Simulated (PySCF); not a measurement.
## Solvent effects on NMR parameters

Atoms are numbered as in `[CH3:1][O:2][C@@H:3]1[CH2:4][CH2:5][CH:6]=[C:7]1[CH:8]([F:9])[F:10]`. Hydrogens are named by the atom that carries them. Ha(C4), Ha(C5) are cis to O2 on the ring; Hb(C4), Hb(C5) are trans to O2 on the ring.

GIAO PBE0/pcSseg-1 in PySCF 2.14.0 with density-fitted response routines on one PBE0-D3(BJ)/def2-SVP conformer, non-relativistic, equivalent nuclei averaged. Solvents enter as an IEF-PCM continuum (cyclohexane with ε = 2.0, dichloromethane with ε = 8.9) around the gas-phase geometry. Shifts are referred to TMS, CFCl3 computed in the same medium.

In cyclohexane, δ in ppm: C7 148.1, C6 141.2, C8 115.7, C3 86.6, C1 57.4, C4 34.1, C5 33.6, F9 -136.5, F10 -154.1, H(C8) 6.34, H(C6) 6.33, H(C3) 4.41, H(C1) 3.31, Ha(C5) 2.54. Dipole moment 3.35 D.

(1) How does each δ change in the more polar medium?

(2) Which nuclei move most (in ppm), and what does the model miss?

Results:

(1) 
```json
{"atoms": "C7", "environment": "fully substituted alkene carbon", "Δδ, dichloromethane": "-0.5"}
{"atoms": "C6", "environment": "alkene CH", "Δδ, dichloromethane": "+1.9"}
{"atoms": "C8", "environment": "allylic sp3 CH bonded to 2 F", "Δδ, dichloromethane": "+0.9"}
{"atoms": "C3", "environment": "allylic sp3 CH bonded to O", "Δδ, dichloromethane": "+0.5"}
{"atoms": "C1", "environment": "methyl carbon bonded to O", "Δδ, dichloromethane": "+0.4"}
{"atoms": "C4", "environment": "sp3 CH2 in a ring", "Δδ, dichloromethane": "+0.6"}
{"atoms": "C5", "environment": "allylic sp3 CH2", "Δδ, dichloromethane": "+0.6"}
{"atoms": "F9", "environment": "fluorine of a CF2 group", "Δδ, dichloromethane": "-0.5"}
{"atoms": "F10", "environment": "fluorine of a CF2 group", "Δδ, dichloromethane": "0.0"}
{"atoms": "H(C8)", "environment": "hydrogen on an allylic sp3 CH bonded to 2 F", "Δδ, dichloromethane": "+0.06"}
{"atoms": "H(C6)", "environment": "hydrogen on an alkene CH", "Δδ, dichloromethane": "+0.09"}
{"atoms": "H(C3)", "environment": "hydrogen on an allylic sp3 CH bonded to O", "Δδ, dichloromethane": "+0.05"}
{"atoms": "H(C1)", "environment": "hydrogen on a methyl carbon bonded to O", "Δδ, dichloromethane": "+0.05"}
{"atoms": "Ha(C5)", "environment": "hydrogen on an allylic sp3 CH2", "Δδ, dichloromethane": "+0.06"}
```

Changes are relative to cyclohexane. The dipole moment becomes 3.68 D in dichloromethane.

(2) C6 (alkene CH, +1.9 ppm) in dichloromethane. A continuum only polarises the solute; specific hydrogen bonds, the anisotropy of aromatic solvents and changes of geometry or conformer are outside it.

Of two timed runs behind this (PBE0/pcSseg-1 NMR shielding; inputs of 20 atoms), the shorter took 1.7 min of wall time and the longer 1.9 min, on one thread (processor not recorded).
